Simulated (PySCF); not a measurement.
Effect of structural changes

Method used: TDA PBE0/def2-SVP excited states, vertical, gas phase in PySCF. Geometry: GFN2-xTB.

Each molecule in one low-energy conformer. The parent is [C-]#[N+]C=C1C=CC=CC=C1.

Scalar relativity is left out, which matters for the atoms heavier than Zn.

Question: How does the vertical S1–T1 gap change along this series?
- [C-]#[N+]C=C1C=CC=CC=C1 (base)
- [C-]#[N+]/C=C1/C=CC=C([Se]C)C=C1 (H replaced by SeCH3)
- [C-]#[N+]/C=C1/C=CC=C(n2cccc2)C=C1 (H replaced by pyrrolyl)
- [C-]#[N+]/C=C1/C=CC=C(N(C)C)C=C1 (H replaced by N(CH3)2)

Answer: 
```tsv
molecule	S1 (eV)	S1 from	f(S1)	T1 (eV)	T1 from	S1 − T1 (eV)	S0–T1 spin-orbit coupling (cm⁻¹)	S1–T1 spin-orbit coupling (cm⁻¹)
[C-]#[N+]C=C1C=CC=CC=C1	2.69	HOMO→LUMO	0.013	1.75	HOMO→LUMO	0.94	0.04	0.00
[C-]#[N+]/C=C1/C=CC=C([Se]C)C=C1	2.73	HOMO→LUMO	0.035	1.75	HOMO→LUMO	0.98	4.67	0.94
[C-]#[N+]/C=C1/C=CC=C(n2cccc2)C=C1	2.65	HOMO→LUMO	0.036	1.69	HOMO→LUMO	0.95	0.69	0.01
[C-]#[N+]/C=C1/C=CC=C(N(C)C)C=C1	2.79	HOMO→LUMO	0.037	1.75	HOMO→LUMO	1.04	0.91	0.05
```
The vertical S1–T1 gap is lowest for [C-]#[N+]C=C1C=CC=CC=C1 and highest for [C-]#[N+]/C=C1/C=CC=C(N(C)C)C=C1.

Time and hardware: 4 timed runs behind this (inputs of 17 to 25 atoms) took 33 s to 1.8 min of wall time each, on one thread of Arm Neoverse V1 or Arm Neoverse V2. The hosts were shared with other jobs.
